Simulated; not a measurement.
Results at the PBE0-D4/def2-TZVP geometry: HOMO–LUMO gap (PBE0/def2-TZVPP) 5.37 eV; size of the dipole moment (PBE/def2-TZVPP) 0.11 D; HOMO energy (PBE/def2-TZVPP) -5.58 eV.

Each molecule was computed in one conformer, which needn't be the lowest.

Q: Which molecule gave them?
A. `CNB[SiH2]C`
B. `CB[SiH](C)N`
C. `CB(C)N[SiH3]`
D. `CN(C)B[SiH3]`

A: B. The others give `CN(C)B[SiH3]`: 7.12, 2.93, -6.45; `CNB[SiH2]C`: 7.19, 2.88, -6.29; `CB(C)N[SiH3]`: 8.42, 0.72, -6.76.

Wall times of runs on species here: PBE0-D4/def2-TZVP vibrational analysis (3 runs), 2.9 to 4.8 min each. They ran on 4 threads of Arm Neoverse V2 or Intel Xeon Platinum 8581C (where recorded). Some shared hosts; development build.
